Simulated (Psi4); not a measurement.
CF3 (SMILES F[C-](F)F), charge -1, singlet, at a GFN2-xTB geometry (a gas-phase anion, which may not be bound at this level). Base run: PBE/STO-3G run with Psi4.

Geometry (Å):
```xyz
4

C      0.0102    -0.0066     0.5325
F     -0.0181     1.2779    -0.1023
F      1.1110    -0.6228    -0.1473
F     -1.0997    -0.6507    -0.1054
```
Charge -1, spin multiplicity 1.
All else is at Psi4's defaults (density fitting).
Base energy -332.26288 Eh.

Variants of this job, named by their change:

| change | ΔE vs base (mEh) | SCF cycles | grid points | basis functions |
|---|---|---|---|---|
| base | 0.000 | 6 | 85409 | 20 |
| ints_tolerance = 1e-8 | 0.000 | 6 | 85409 | 20 |
| basis_guess = sto-3g | 0.000 | 1 | 85409 | 20 |
| scf_initial_accelerator = ediis | 0.000 | 6 | 85409 | 20 |
| dft_spherical_points = 110 | 0.497 | 6 | 31155 | 20 |
| guess = huckel | 0.000 | 8 | 85409 | 20 |
| d_convergence = 1e-10 | 0.000 | 8 | 85409 | 20 |
| soscf = true | 0.000 | 5 | 85409 | 20 |
| dft_spherical_points = 590 | -0.004 | 6 | 166783 | 20 |
| df_basis_scf = def2-universal-jkfit | 0.000 | 6 | 85409 | 20 |
| guess = sadno | 0.000 | 7 | 85409 | 20 |
| scf_type = pk | 1.620 | 6 | 85409 | 20 |
| scf_type = cd | 1.298 | 6 | 85409 | 20 |

A gas-phase anion may not be bound at this level; its values then depend on the basis.
